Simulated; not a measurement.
SiHMe2(N(SiMe3)2) (C₈H₂₅NSi₃). The state is a singlet with charge 0. Geometry r2SCAN-D4/def2-SVP.

```xyz
37

Si    0.9850    1.6012    0.5875
H     0.8585    1.7850    2.0668
C     2.8118    1.4249    0.1741
H     3.3728    2.3264    0.4713
H     2.9790    1.2677   -0.9039
H     3.2456    0.5629    0.7062
C     0.2989    3.1792   -0.1777
H     0.5881    3.3197   -1.2289
H     0.6829    4.0430    0.3910
H    -0.8014    3.2025   -0.1168
N     0.0898    0.1361    0.1794
Si   -0.6283   -0.8098    1.5008
C    -0.7556   -2.6397    1.0601
C     0.4238   -0.7656    3.0642
C    -2.3399   -0.1360    1.8996
Si   -0.1523   -0.3675   -1.5015
C     0.3147    0.9921   -2.7210
C    -1.9708   -0.7387   -1.8329
C     0.9177   -1.8576   -1.9267
H     0.2460   -3.0920    0.9737
H    -1.3096   -2.8635    0.1369
H    -1.2755   -3.1538    1.8865
H     1.4895   -0.9423    2.8425
H     0.0883   -1.5735    3.7368
H     0.3473    0.1820    3.6170
H    -3.0164   -0.2125    1.0332
H    -2.8046   -0.6761    2.7415
H    -2.2779    0.9291    2.1794
H    -0.3653    1.8557   -2.6631
H     0.2262    0.5732   -3.7379
H     1.3476    1.3589   -2.6125
H    -2.5779    0.1669   -1.6668
H    -2.1079   -1.0425   -2.8844
H    -2.3871   -1.5381   -1.2019
H     0.8210   -2.1120   -2.9958
H     0.6564   -2.7536   -1.3449
H     1.9795   -1.6316   -1.7318
```

HSE06 is defined as in plane-wave codes, on full-range PBE exchange. Single mean-field runs in def2-TZVP are fitted with def2-universal-jkfit.

Q: Estimate the orbital energies around the gap (eV) with PBE-D4/def2-TZVP, B97M-V/def2-TZVP, PBE0-D4/def2-SVP, PBE0-D4/def2-TZVP, HSE06-D4/def2-TZVP.

A: 
| orbital | PBE-D4/def2-TZVP | B97M-V/def2-TZVP | PBE0-D4/def2-SVP | PBE0-D4/def2-TZVP | HSE06-D4/def2-TZVP |
| --- | --- | --- | --- | --- | --- |
| HOMO−5 | -7.25 | -7.63 | -8.53 | -8.57 | -8.17 |
| HOMO−4 | -7.10 | -7.48 | -8.37 | -8.42 | -8.01 |
| HOMO−3 | -7.05 | -7.43 | -8.32 | -8.36 | -7.96 |
| HOMO−2 | -6.97 | -7.36 | -8.23 | -8.27 | -7.87 |
| HOMO−1 | -6.93 | -7.30 | -8.19 | -8.23 | -7.83 |
| HOMO | -5.55 | -5.93 | -6.69 | -6.82 | -6.42 |
| LUMO | -0.09 | -0.06 | 1.22 | 0.67 | 0.31 |
| LUMO+1 | 0.34 | 0.51 | 1.65 | 1.18 | 0.81 |
| LUMO+2 | 0.60 | 0.74 | 1.97 | 1.43 | 1.06 |
| LUMO+3 | 0.66 | 0.80 | 2.06 | 1.47 | 1.10 |
| LUMO+4 | 0.75 | 0.89 | 2.17 | 1.56 | 1.19 |
| LUMO+5 | 1.10 | 1.23 | 2.52 | 1.93 | 1.55 |

Cost: 5 timed runs behind this (inputs of 37 atoms) took 1.9 to 4.3 s of wall time each (median 3.3 s), on one NVIDIA H100 GPU, with 2 threads of AMD EPYC 7R13. For example: PBE0-D4/def2-SVP single point, 1.9 s; PBE0-D4/def2-TZVP single point, 3.3 s; PBE-D4/def2-TZVP single point, 3.5 s; B97M-V/def2-TZVP single point, 4.3 s. Launch command: `dft run in.yaml --threads 2 --pin off --events-out ev --progress --plain --max-ram 31744MiB --backend cuda --devices 0, --max-vram 18GiB`. This isn't a like-for-like benchmark. The hosts and some GPUs were shared, so the times are rough. The program was a development build.
